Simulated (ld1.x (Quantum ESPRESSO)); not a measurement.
## Scattering properties, ultrasoft potential for phosphorus (P)

- Element: phosphorus (P)
- Generator: ld1.x (Quantum ESPRESSO) 7.5
- Type: ultrasoft
- Functional: PBE
- Relativity: scalar-relativistic
- Frozen core: [Ne]
- Valence charge: 5
- Reference configuration: 3s2 3p1.5 (charge +1.5)
- Partial waves: 3s (bound): rcut 1.75, rcutus 1.85 bohr; 3s channel at -0.35 Ry: rcut 1.75, rcutus 1.85 bohr; 3p (bound): rcut 1.70, rcutus 2.25 bohr; 3p channel at 0.7 Ry: rcut 1.70, rcutus 2.25 bohr
- Local potential: all-electron potential smoothed inside 2.15 bohr (lloc = -2)
- Core correction: Bessel-smoothed model core inside 1.85 bohr
- Augmentation charge: PSQ, inside the norm-conserving radii

The phase is arctan(r·u′/u) with u = r·R(r), unwrapped; energies in Ry, scanned from -4 to 5 Ry. A pole is an energy at which the radial function vanishes at the test radius. The pseudo phase is shifted by a multiple of π to meet the all-electron one at the reference energy, and phase errors are pseudo minus all-electron; the curves can meet again beyond the range given. Levels narrower than the energy grid can be missing from the lists of poles.

| channel | radius (bohr) | reference energy (Ry) | poles, all-electron | poles, pseudo | unbroken range about the reference energy with phases within 0.05 rad | phase error 1 Ry above the reference energy (rad) |
| --- | --- | --- | --- | --- | --- | --- |
| s | 2.46 | -2.09 | -1.30 | -1.30 | the whole range | +0.000 |
| p | 2.46 | -1.40 | -0.33 | -0.33 | below 2.6 | -0.000 |

Phases in the s channel:

| E (Ry) | all-electron | pseudo |
| --- | --- | --- |
| -4.00 | 1.248 | 1.248 |
| -3.76 | 1.215 | 1.215 |
| -3.52 | 1.171 | 1.171 |
| -3.28 | 1.105 | 1.105 |
| -3.04 | 0.998 | 0.998 |
| -2.80 | 0.792 | 0.792 |
| -2.56 | 0.315 | 0.315 |
| -2.32 | -0.550 | -0.550 |
| -2.08 | -1.114 | -1.114 |
| -1.84 | -1.355 | -1.355 |
| -1.60 | -1.479 | -1.479 |
| -1.36 | -1.555 | -1.555 |
| -1.12 | -1.609 | -1.609 |
| -0.88 | -1.652 | -1.652 |
| -0.64 | -1.688 | -1.688 |
| -0.40 | -1.722 | -1.722 |
| -0.16 | -1.755 | -1.755 |
| 0.08 | -1.790 | -1.790 |
| 0.32 | -1.828 | -1.828 |
| 0.56 | -1.873 | -1.873 |
| 0.80 | -1.928 | -1.928 |
| 1.04 | -2.000 | -2.000 |
| 1.28 | -2.098 | -2.100 |
| 1.52 | -2.245 | -2.247 |
| 1.76 | -2.475 | -2.481 |
| 2.00 | -2.840 | -2.852 |
| 2.24 | -3.321 | -3.339 |
| 2.48 | -3.752 | -3.769 |
| 2.72 | -4.038 | -4.052 |
| 2.96 | -4.216 | -4.228 |
| 3.20 | -4.332 | -4.341 |
| 3.44 | -4.412 | -4.420 |
| 3.68 | -4.470 | -4.478 |
| 3.92 | -4.514 | -4.522 |
| 4.16 | -4.549 | -4.557 |
| 4.40 | -4.578 | -4.585 |
| 4.64 | -4.602 | -4.610 |
| 4.88 | -4.622 | -4.630 |

Timing: the calculation behind this took 1.1 s (wall time) on one thread (processor not recorded).
